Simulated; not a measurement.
Nudged elastic band run: CH₇BFN

Input:

```yaml
crystal:
  periodic: [false, false, false]
  atoms:
    - { symbol: B, position_ang: [-0.061125, -0.302392, 0.426584] }
    - { symbol: C, position_ang: [0.07594, 0.366952, 1.883511] }
    - { symbol: H, position_ang: [-0.8266, 0.208692, 2.517861] }
    - { symbol: H, position_ang: [0.960047, 0.012758, 2.458308] }
    - { symbol: H, position_ang: [0.195235, 1.466015, 1.78011] }
    - { symbol: H, position_ang: [0.949381, -0.250291, -0.294615] }
    - { symbol: F, position_ang: [-1.247803, 0.028703, -0.258639] }
    - { symbol: "N", position_ang: [-0.251996, -1.954993, 0.67425] }
    - { symbol: H, position_ang: [-0.437605, -2.425771, -0.223185] }
    - { symbol: H, position_ang: [0.584529, -2.38107, 1.096765] }
    - { symbol: H, position_ang: [-1.055803, -2.134002, 1.296251] }
basis:
  gaussian: { orbitals: def2-SVP }
hamiltonian:
  xc: pbe
  dispersion: d4
neb:
  order_check: false
  images: 9
  f_tol: 0.03
  max_iterations: 60
  final_atoms:
    - { symbol: B, position_ang: [0.26573631, -0.87657763, -0.60350071] }
    - { symbol: C, position_ang: [-0.28749471, 0.29509889, 2.74038831] }
    - { symbol: H, position_ang: [-0.99621386, 0.50065383, 3.56517423] }
    - { symbol: H, position_ang: [0.70845116, 0.70218507, 3.00053926] }
    - { symbol: H, position_ang: [-0.64722943, 0.76894388, 1.80860327] }
    - { symbol: H, position_ang: [1.42762704, -0.64018692, -0.8807113] }
    - { symbol: F, position_ang: [-0.65175669, 0.10644955, -0.72477071] }
    - { symbol: "N", position_ang: [-0.13826604, -2.143536, -0.16231554] }
    - { symbol: H, position_ang: [-1.10527938, -2.36454079, 0.08317944] }
    - { symbol: H, position_ang: [0.51420607, -2.91746469, -0.04926311] }
    - { symbol: H, position_ang: [-0.20558047, -0.79642419, 2.57987786] }
  initial_path:
    images:
      - { positions_ang: [[-0.061125, -0.302392, 0.426584], [0.07594, 0.366952, 1.883511], [-0.8266, 0.208692, 2.517861], [0.960047, 0.012758, 2.458308], [0.195235, 1.466015, 1.78011], [0.949381, -0.250291, -0.294615], [-1.247803, 0.028703, -0.258639], [-0.251996, -1.954993, 0.67425], [-0.437605, -2.425771, -0.223185], [0.584529, -2.38107, 1.096765], [-1.055803, -2.134002, 1.296251]] }
      - { positions_ang: [[-0.06512487, -0.25400122, 0.33299114], [0.06192877, 0.30540556, 1.88740863], [-0.85303147, 0.11185704, 2.48195564], [0.93307515, -0.10762641, 2.42220826], [0.19635115, 1.39491426, 1.86431806], [0.94358583, -0.20947933, -0.37245029], [-1.24843976, -0.00847676, -0.33590799], [-0.24179357, -1.91809717, 0.67024162], [-0.47141432, -2.45147456, -0.16512571], [0.49479257, -2.29816105, 1.20540159], [-0.86572946, -1.93025936, 1.36616005]] }
      - { positions_ang: [[-0.06912474, -0.20561044, 0.23939828], [0.04791753, 0.24385913, 1.89130627], [-0.87946295, 0.01502209, 2.44605028], [0.90610331, -0.22801082, 2.38610852], [0.1974673, 1.32381352, 1.94852613], [0.93779066, -0.16866767, -0.45028558], [-1.24907653, -0.04565652, -0.41317699], [-0.23159114, -1.88120134, 0.66623325], [-0.50522364, -2.47717813, -0.10706642], [0.40505614, -2.2152521, 1.31403818], [-0.67565593, -1.72651673, 1.4360691]] }
      - { positions_ang: [[-0.07312461, -0.15721966, 0.14580541], [0.0339063, 0.18231269, 1.8952039], [-0.90589442, -0.08181287, 2.41014492], [0.87913146, -0.34839523, 2.35000878], [0.19858345, 1.25271278, 2.03273419], [0.93199549, -0.127856, -0.52812088], [-1.24971329, -0.08283627, -0.49044598], [-0.22138871, -1.84430552, 0.66222487], [-0.53903297, -2.50288169, -0.04900713], [0.3153197, -2.13234314, 1.42267476], [-0.48558239, -1.52277409, 1.50597815]] }
      - { positions_ang: [[-0.07712449, -0.10882888, 0.05221255], [0.01989506, 0.12076626, 1.89910153], [-0.9323259, -0.17864782, 2.37423956], [0.85215961, -0.46877964, 2.31390903], [0.1996996, 1.18161204, 2.11694225], [0.92620033, -0.08704433, -0.60595617], [-1.25035006, -0.12001603, -0.56771498], [-0.21118628, -1.80740969, 0.65821649], [-0.57284229, -2.52858526, 0.00905216], [0.22558327, -2.04943419, 1.53131135], [-0.29550886, -1.31903145, 1.5758872]] }
      - { positions_ang: [[-0.08112436, -0.0604381, -0.04138031], [0.00588383, 0.05921982, 1.90299917], [-0.95875737, -0.27548278, 2.3383342], [0.82518777, -0.58916405, 2.27780929], [0.20081575, 1.1105113, 2.20115032], [0.92040516, -0.04623267, -0.68379146], [-1.25098682, -0.15719579, -0.64498397], [-0.20098385, -1.77051386, 0.65420812], [-0.60665161, -2.55428882, 0.06711145], [0.13584684, -1.96652524, 1.63994794], [-0.10543532, -1.11528881, 1.64579626]] }
      - { positions_ang: [[-0.01175222, -0.22366601, -0.15380439], [-0.05279188, 0.10639563, 2.070477], [-0.96624867, -0.12025545, 2.5837022], [0.80184045, -0.33089423, 2.42235529], [0.03120671, 1.04219782, 2.12264091], [1.02184953, -0.16502352, -0.72317543], [-1.13114079, -0.10446672, -0.66094132], [-0.18844029, -1.84511829, 0.49090338], [-0.70637716, -2.51633921, 0.07032505], [0.21151868, -2.15671313, 1.30210573], [-0.12546435, -1.05151589, 1.83261258]] }
      - { positions_ang: [[0.05761991, -0.38689391, -0.26622847], [-0.11146759, 0.15357145, 2.23795482], [-0.97373997, 0.03497187, 2.82907021], [0.77849313, -0.0726244, 2.56690128], [-0.13840232, 0.97388433, 2.0441315], [1.12329391, -0.28381437, -0.7625594], [-1.01129477, -0.05173766, -0.67689867], [-0.17589673, -1.91972271, 0.32759865], [-0.80610272, -2.47838961, 0.07353865], [0.28719053, -2.34690102, 0.96426352], [-0.14549338, -0.98774297, 2.0194289]] }
      - { positions_ang: [[0.12699204, -0.55012182, -0.37865255], [-0.1701433, 0.20074726, 2.40543265], [-0.98123127, 0.19019919, 3.07443822], [0.75514581, 0.18564542, 2.71144727], [-0.30801136, 0.90557085, 1.96562209], [1.22473829, -0.40260522, -0.80194336], [-0.89144874, 0.00099141, -0.69285601], [-0.16335316, -1.99432714, 0.16429392], [-0.90582827, -2.44044, 0.07675225], [0.36286238, -2.53708891, 0.62642131], [-0.16552241, -0.92397004, 2.20624522]] }
      - { positions_ang: [[0.19636418, -0.71334972, -0.49107663], [-0.228819, 0.24792307, 2.57291048], [-0.98872257, 0.34542651, 3.31980622], [0.73179849, 0.44391525, 2.85599326], [-0.47762039, 0.83725737, 1.88711268], [1.32618266, -0.52139607, -0.84132733], [-0.77160271, 0.05372048, -0.70881336], [-0.1508096, -2.06893157, 0.00098919], [-1.00555382, -2.4024904, 0.07996584], [0.43853422, -2.7272768, 0.2885791], [-0.18555144, -0.86019712, 2.39306154]] }
      - { positions_ang: [[0.26573631, -0.87657763, -0.60350071], [-0.28749471, 0.29509889, 2.74038831], [-0.99621386, 0.50065383, 3.56517423], [0.70845116, 0.70218507, 3.00053926], [-0.64722943, 0.76894388, 1.80860327], [1.42762704, -0.64018692, -0.8807113], [-0.65175669, 0.10644955, -0.72477071], [-0.13826604, -2.143536, -0.16231554], [-1.10527938, -2.36454079, 0.08317944], [0.51420607, -2.91746469, -0.04926311], [-0.20558047, -0.79642419, 2.57987786]] }
```

Launched with:

```bash
$ dft run input.yaml --threads 2 --pin off --max-ram 3072MiB --backend cpu --events-out ev --progress --plain --runs-dir out
```

Output, in part (warnings, iteration lines, the closing report on the highest movable image, with atoms numbered from 0):

```
NEB end point (image 0): max|allowed force component| = 8.765e-3 eV/Å (the criterion of neb.relax_end_points is 1.000e-2)
NEB end point (image 10): max|allowed force component| = 2.972e-2 eV/Å (the criterion of neb.relax_end_points is 1.000e-2)
NEB iter   1: max|band force component| = 1.849e1 eV/Å  barrier→ = 7.5393 eV  barrier← = 7.9893 eV  Δτ_max = 0.1961 Å  (300 SCF iters)
NEB iter   2: max|band force component| = 4.456e0 eV/Å  barrier→ = 4.0264 eV  barrier← = 4.4763 eV  Δτ_max = 0.2000 Å  (297 SCF iters)
NEB iter   3: max|band force component| = 1.936e0 eV/Å  barrier→ = 2.8511 eV  barrier← = 3.3011 eV  Δτ_max = 0.2000 Å  (280 SCF iters)
NEB iter   4: max|band force component| = 2.307e0 eV/Å  barrier→ = 2.3628 eV  barrier← = 2.8128 eV  Δτ_max = 0.0999 Å  (273 SCF iters)
NEB iter   5: max|band force component| = 1.516e0 eV/Å  barrier→ = 2.1794 eV  barrier← = 2.6294 eV  Δτ_max = 0.1951 Å  (256 SCF iters)
NEB iter   6: max|band force component| = 3.898e0 eV/Å  barrier→ = 2.0964 eV  barrier← = 2.5464 eV  Δτ_max = 0.0996 Å  (269 SCF iters)
NEB iter   7: max|band force component| = 3.215e0 eV/Å  barrier→ = 1.9340 eV  barrier← = 2.3840 eV  Δτ_max = 0.1968 Å  (251 SCF iters)
NEB iter   8: max|band force component| = 1.701e0 eV/Å  barrier→ = 1.7745 eV  barrier← = 2.2245 eV  Δτ_max = 0.1988 Å  (269 SCF iters)
NEB iter   9: max|band force component| = 1.715e0 eV/Å  barrier→ = 1.3971 eV  barrier← = 1.8471 eV  Δτ_max = 0.1384 Å  (255 SCF iters)
NEB iter  10: max|band force component| = 9.257e-1 eV/Å  barrier→ = 1.3029 eV  barrier← = 1.7528 eV  Δτ_max = 0.1738 Å  (254 SCF iters)
NEB iter  11: max|band force component| = 1.541e0 eV/Å  barrier→ = 1.2559 eV  barrier← = 1.7059 eV  CI = image 4  Δτ_max = 0.1987 Å  (253 SCF iters)
NEB iter  12: max|band force component| = 1.045e0 eV/Å  barrier→ = 1.6526 eV  barrier← = 2.1026 eV  CI = image 4  Δτ_max = 0.1680 Å  (255 SCF iters)
NEB iter  13: max|band force component| = 3.219e-1 eV/Å  barrier→ = 1.6014 eV  barrier← = 2.0514 eV  CI = image 4  Δτ_max = 0.0698 Å  (252 SCF iters)
NEB iter  14: max|band force component| = 1.652e-1 eV/Å  barrier→ = 1.5847 eV  barrier← = 2.0347 eV  CI = image 4  Δτ_max = 0.2000 Å  (255 SCF iters)
NEB iter  15: max|band force component| = 1.704e-1 eV/Å  barrier→ = 1.5811 eV  barrier← = 2.0311 eV  CI = image 4  Δτ_max = 0.0499 Å  (256 SCF iters)
NEB iter  16: max|band force component| = 1.360e-1 eV/Å  barrier→ = 1.5774 eV  barrier← = 2.0274 eV  CI = image 4  Δτ_max = 0.0572 Å  (260 SCF iters)
NEB iter  17: max|band force component| = 1.670e-1 eV/Å  barrier→ = 1.5743 eV  barrier← = 2.0243 eV  CI = image 4  Δτ_max = 0.0286 Å  (254 SCF iters)
NEB iter  18: max|band force component| = 1.434e-1 eV/Å  barrier→ = 1.5725 eV  barrier← = 2.0225 eV  CI = image 4  Δτ_max = 0.0256 Å  (250 SCF iters)
NEB iter  19: max|band force component| = 4.895e-2 eV/Å  barrier→ = 1.5714 eV  barrier← = 2.0214 eV  CI = image 4  Δτ_max = 0.0194 Å  (254 SCF iters)
NEB iter  20: max|band force component| = 2.881e-2 eV/Å  barrier→ = 1.5708 eV  barrier← = 2.0208 eV  CI = image 4  Δτ_max = 0.0148 Å  (256 SCF iters)
NEB iter  21: max|band force component| = 5.709e-2 eV/Å  barrier→ = 1.5704 eV  barrier← = 2.0204 eV  CI = image 4  Δτ_max = 0.0285 Å  (32 SCF iters)
NEB iter  22: max|band force component| = 2.061e-2 eV/Å  barrier→ = 1.5701 eV  barrier← = 2.0200 eV  CI = image 4  Δτ_max = 0.0438 Å  (467 SCF iters)
NEB iter  23: max|band force component| = 1.728e-1 eV/Å  barrier→ = 1.5695 eV  barrier← = 2.0194 eV  CI = image 4  Δτ_max = 0.0573 Å  (30 SCF iters)
NEB iter  24: max|band force component| = 2.309e-1 eV/Å  barrier→ = 1.5724 eV  barrier← = 2.0224 eV  CI = image 4  Δτ_max = 0.0572 Å  (255 SCF iters)
NEB iter  25: max|band force component| = 6.732e-1 eV/Å  barrier→ = 1.5713 eV  barrier← = 2.0212 eV  CI = image 4  Δτ_max = 0.0286 Å  (255 SCF iters)
NEB iter  26: max|band force component| = 2.603e-1 eV/Å  barrier→ = 1.5696 eV  barrier← = 2.0196 eV  CI = image 4  Δτ_max = 0.0569 Å  (253 SCF iters)
NEB iter  27: max|band force component| = 7.885e-2 eV/Å  barrier→ = 1.5694 eV  barrier← = 2.0194 eV  CI = image 4  Δτ_max = 0.0221 Å  (242 SCF iters)
NEB iter  28: max|band force component| = 5.109e-2 eV/Å  barrier→ = 1.5694 eV  barrier← = 2.0194 eV  CI = image 4  Δτ_max = 0.0252 Å  (248 SCF iters)
NEB iter  29: max|band force component| = 1.599e-2 eV/Å  barrier→ = 1.5693 eV  barrier← = 2.0193 eV  CI = image 4  Δτ_max = 0.0000 Å  (483 SCF iters)
Total energy: -6023.24981716 eV, -221.3503480751 hartree
Atom 0 at    -0.011588    -0.496796     0.257499 Å, force     0.006423     0.002560     0.001369 eV/Å
Atom 1 at    -0.106929     0.175793     1.988781 Å, force     0.003616    -0.000930     0.001691 eV/Å
Atom 2 at    -1.076351     0.118996     2.527255 Å, force     0.000117    -0.000335     0.000029 eV/Å
Atom 3 at     0.733436     0.066654     2.705793 Å, force     0.000248     0.000621    -0.001371 eV/Å
Atom 4 at    -0.024734     1.199242     1.574930 Å, force    -0.001489    -0.000069    -0.000628 eV/Å
Atom 5 at     1.101984    -0.172138    -0.138175 Å, force    -0.000043    -0.000024    -0.000281 eV/Å
Atom 6 at    -1.111769     0.000720    -0.404208 Å, force    -0.002936    -0.000391     0.000472 eV/Å
Atom 7 at    -0.116726    -2.033547     0.582383 Å, force    -0.004906    -0.000551     0.000875 eV/Å
Atom 8 at    -1.056451    -2.427030     0.467728 Å, force     0.001555    -0.001580    -0.001861 eV/Å
Atom 9 at     0.602270    -2.658053     0.208248 Å, force     0.001173     0.000103     0.001511 eV/Å
Atom 10 at    -0.048942    -1.139240     1.586967 Å, force    -0.003758     0.000596    -0.001805 eV/Å
Dipole moment:     0.068356    -0.437791     0.278591 e Å
```

The forces met the threshold. The band force fell under the threshold earlier too, but the program's further tests of the path sent the band on. A vibrational analysis at the climbing image gives one clearly imaginary mode, 1243i cm⁻¹: a first-order saddle point. The orbitals stay closed-shell, which can raise the energy where a bond breaks towards radicals; this wasn't checked here.

Final band (atoms are numbered from 1 in the order of the input):

```csv
image,path coordinate (Å),energy (kcal/mol),B1–C2 (Å),N8–H11 (Å),C2–H11 (Å)
0,0.00,0.0,1.61,1.03,2.81
1,0.71,0.6,1.61,1.03,2.69
2,1.42,1.4,1.61,1.03,2.63
3,2.13,9.2,1.64,1.03,2.03
4,2.84,36.2,1.86,1.35,1.38
5,3.42,12.8,2.30,1.82,1.13
6,4.00,-4.1,2.73,2.21,1.10
7,4.58,-9.0,3.10,2.52,1.10
8,5.16,-10.1,3.43,2.81,1.11
9,5.74,-10.3,3.53,2.95,1.11
10,6.32,-10.4,3.59,3.06,1.11
```

Time of the run: 4.2 min on 2 threads of Intel(R) Xeon(R) Platinum 8488C (Sapphire Rapids), on a shared host, peak memory 0.14 GiB.
